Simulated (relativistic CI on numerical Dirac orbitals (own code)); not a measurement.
## Level scheme of Cm⁶⁺

Method of calculation: Dirac-Coulomb-Breit CI, KLI orbitals optimised for each configuration, QED by a radiative potential, valence Slater integrals scaled by 0.7 (own radial code, finite nucleus).

Configuration list (outside the closed core [Rn]): 5f4.

The lowest level is 5f4 5I_4, with 71 % of that term; Hund's rules for 5f4 give 5I with J = 4, in agreement.

| No. | Configuration | Term | J | E (eV) | % | Next component (%) | jj configuration (%) |
| --- | --- | --- | --- | --- | --- | --- | --- |
| 1 | 5f4 | 5I | 4 | 0.0000 | 71 | 24 3H | 5f5/2^4 (71) |
| 2 | 5f4 | 5I | 5 | 0.9284 | 86 | 12 3H | 5f5/2^3 5f7/2 (84) |
| 3 | 5f4 | 3F | 2 | 1.3269 | 27 | 24 5F | 5f5/2^4 (89) |
| 4 | 5f4 | 5I | 6 | 1.5979 | 75 | 16 3K | 5f5/2^3 5f7/2 (53) |
| 5 | 5f4 | 3G | 4 | 1.9137 | 27 | 17 5I | 5f5/2^3 5f7/2 (68) |
| 6 | 5f4 | 5F | 1 | 1.9197 | 73 | 24 3D | 5f5/2^3 5f7/2 (93) |
| 7 | 5f4 | 5I | 7 | 2.0143 | 46 | 33 3K | 5f5/2^3 5f7/2 (63) |
| 8 | 5f4 | 5F | 3 | 2.2454 | 50 | 28 3G | 5f5/2^3 5f7/2 (91) |
| 9 | 5f4 | 3K | 8 | 2.3046 | 33 | 24 5I | 5f5/2^3 5f7/2 (74) |
| 10 | 5f4 | 5G | 2 | 2.3472 | 52 | 19 5F | 5f5/2^3 5f7/2 (88) |
| 11 | 5f4 | 5G | 3 | 2.4636 | 51 | 17 3F | 5f5/2^3 5f7/2 (94) |
| 12 | 5f4 | 5S | 2 | 2.5220 | 45 | 28 3P | 5f5/2^3 5f7/2 (75) |
| 13 | 5f4 | 3K | 6 | 2.8104 | 70 | 20 5I | 5f5/2^2 5f7/2^2 (66) |
| 14 | 5f4 | 3G | 5 | 2.8931 | 31 | 21 5F | 5f5/2^3 5f7/2 (64) |
| 15 | 5f4 | 3L | 7 | 3.0385 | 50 | 40 5I | 5f5/2^2 5f7/2^2 (51) |
| 16 | 5f4 | 5F | 4 | 3.1425 | 62 | 10 5G | 5f5/2^2 5f7/2^2 (66) |
| 17 | 5f4 | 3M | 8 | 3.2912 | 41 | 41 5I | 5f5/2^2 5f7/2^2 (54) |
| 18 | 5f4 | 5D | 0 | 3.3835 | 51 | 45 3P | 5f5/2^4 (79) |
| 19 | 5f4 | 5G | 4 | 3.5797 | 58 | 25 3H | 5f5/2^2 5f7/2^2 (82) |
| 20 | 5f4 | 5F | 2 | 3.6491 | 36 | 26 1D | 5f5/2^2 5f7/2^2 (86) |
| 21 | 5f4 | 3G | 3 | 3.6946 | 50 | 25 5G | 5f5/2^2 5f7/2^2 (92) |
| 22 | 5f4 | 5F | 5 | 3.8175 | 46 | 23 5G | 5f5/2^2 5f7/2^2 (56) |
| 23 | 5f4 | 3P | 1 | 3.9009 | 57 | 21 3D | 5f5/2^2 5f7/2^2 (91) |
| 24 | 5f4 | 3F | 2 | 3.9121 | 34 | 29 1D | 5f5/2^2 5f7/2^2 (74) |
| 25 | 5f4 | 3I | 5 | 3.9481 | 48 | 21 1H | 5f5/2^2 5f7/2^2 (61) |
| 26 | 5f4 | 3F | 4 | 4.0706 | 39 | 19 5D | 5f5/2^2 5f7/2^2 (53) |
| 27 | 5f4 | 5D | 1 | 4.0825 | 76 | 24 3P | 5f5/2^3 5f7/2 (87) |
| 28 | 5f4 | 3L | 8 | 4.1206 | 66 | 29 1L | 5f5/2^2 5f7/2^2 (93) |
| 29 | 5f4 | 3M | 9 | 4.1454 | 66 | 34 3L | 5f5/2^2 5f7/2^2 (99) |
| 30 | 5f4 | 3D | 3 | 4.1498 | 38 | 27 3F | 5f5/2^2 5f7/2^2 (78) |
| 31 | 5f4 | 5G | 6 | 4.2184 | 50 | 31 3H | 5f5/2^2 5f7/2^2 (53) |
| 32 | 5f4 | 3H | 5 | 4.2253 | 46 | 40 5G | 5f5/2^2 5f7/2^2 (63) |
| 33 | 5f4 | 3P | 0 | 4.2547 | 89 | 10 5D | 5f5/2^2 5f7/2^2 (96) |
| 34 | 5f4 | 3F | 4 | 4.3884 | 42 | 22 1G | 5f5/2^3 5f7/2 (47) |
| 35 | 5f4 | 3F | 2 | 4.4123 | 46 | 23 5G | 5f5/2^2 5f7/2^2 (92) |
| 36 | 5f4 | 3I | 6 | 4.4540 | 55 | 34 3H | 5f5/2^2 5f7/2^2 (80) |
| 37 | 5f4 | 3K | 7 | 4.5185 | 51 | 29 3L | 5f5/2 5f7/2^3 (74) |
| 38 | 5f4 | 5D | 2 | 4.6488 | 73 | 10 3P | 5f5/2^2 5f7/2^2 (57) |
| 39 | 5f4 | 3M | 8 | 4.7317 | 32 | 27 5I | 5f5/2 5f7/2^3 (56) |
| 40 | 5f4 | 3I | 7 | 4.7322 | 54 | 29 1K | 5f5/2^2 5f7/2^2 (80) |
| 41 | 5f4 | 3H | 6 | 4.9000 | 52 | 24 1I | 5f5/2^2 5f7/2^2 (55) |
| 42 | 5f4 | 3M | 10 | 4.9614 | 76 | 24 1N | 5f5/2^2 5f7/2^2 (77) |
| 43 | 5f4 | 3G | 4 | 4.9654 | 52 | 16 3H | 5f5/2 5f7/2^3 (56) |
| 44 | 5f4 | 5D | 3 | 5.0033 | 37 | 24 3F | 5f5/2^2 5f7/2^2 (58) |
| 45 | 5f4 | 3K | 6 | 5.2807 | 40 | 19 5G | 5f5/2^3 5f7/2 (37) |

Energies count from the lowest computed level. Filled j subshells are mostly left out of the jj labels.

The mean weight of the leading LS term, summed over parents, in these 45 levels is 52 %, and that of the leading jj configuration (from the same eigenvectors) 72 %, so jj coupling describes them better and the LS labels are nominal.

One configuration and one scale for all Slater integrals: terms of lower spin can come out thousands of cm⁻¹ low, and their order can be wrong.

LS names give the leading component of a level, which can be under half, so a name can repeat, a term be missing and a line seem to break the LS rules.

Time and hardware: the calculation behind this took 0.16 s of wall time on one thread (processor not recorded).
